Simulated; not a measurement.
The numbers below are computed, except where a source is named.
Species: Es4+. Configuration: [Rn] 5f9. Code: a radial shooting solver on a logarithmic mesh with Libxc functionals. Model: non-relativistic Kohn-Sham, BLYP, spin-polarised, spherical densities, point nucleus; open shells are filled with parallel spins first (spin-orbit coupling, left out, can overturn this in heavy ions); relativity is left out, which matters for an element this heavy.

Normalised radial functions P(r) = r R(r), r in bohr:

```
   r/bohr * 5d down, o 6d up, + 6d down (the largest magnitude, 1.36, reaches the edge; | marks zero, & curves that meet)
0.0005084                             &
0.0008021                             &
 0.001255                             &
 0.001981                             &
   0.0031                             &
 0.004891                             &
 0.007656                             &
  0.01208                             &
  0.01906                             &*
  0.02983                             |& *
  0.04706                             | &    *
  0.07366                             |   &      *
   0.1162                             | &    *
   0.1819                    *     &  |
    0.287               *         &   |
   0.4528                             |   &      *
   0.7087                             |     &                    *
    1.118                      &      |             *
     1.75             &               | *
    2.761                  &          *
    4.322                          +o *
    6.819                             &
```

5d down: eigenvalue -182.04 eV, 2 radial nodes at r = 0.145, 0.384 bohr, <r> = 0.756 bohr, 90 % of the charge inside 1.09 bohr. 6d up (empty): eigenvalue -36.852 eV, 3 radial nodes at r = 0.144, 0.371, 0.909 bohr, <r> = 2.08 bohr, 90 % of the charge inside 3.03 bohr. 6d down (empty): eigenvalue -36.123 eV, 3 radial nodes at r = 0.144, 0.371, 0.911 bohr, <r> = 2.12 bohr, 90 % of the charge inside 3.08 bohr.

Cost: the run behind this took 0.27 s on one thread (processor not recorded).
